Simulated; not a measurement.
All-electron atom: V15+ in [He] 2s2 2p4. Method: Dirac Kohn-Sham, XLYP, spin-unpolarised, spherical densities, finite nucleus; open shells fill j = l - 1/2 first; Fermi nuclear charge, rms radius 3.6002 fm; computed with a radial shooting solver on a logarithmic mesh with Libxc functionals.

Unscreened Slater integrals over Kohn-Sham orbitals (cm^-1). Large and small components are both included.

integral,value
"F0(2p3/2,2p3/2)",776500
"F2(2p3/2,2p3/2)",368820
"F0(2p3/2,2p1/2)",780260
"G2(2p3/2,2p1/2)",368540
"F0(2p3/2,2s1/2)",714970
"G1(2p3/2,2s1/2)",410350
"F0(2p3/2,1s1/2)",1059500
"G1(2p3/2,1s1/2)",182470
"F0(2p1/2,2p1/2)",784080
"F0(2p1/2,2s1/2)",717730
"G1(2p1/2,2s1/2)",409320
"F0(2p1/2,1s1/2)",1071600
"G1(2p1/2,1s1/2)",184960
"F0(2s1/2,2s1/2)",675430
"F0(2s1/2,1s1/2)",949050
"G0(2s1/2,1s1/2)",90187
"F0(1s1/2,1s1/2)",3114900

Timing: the run behind this took 0.03 s of wall time on one thread (processor not recorded).
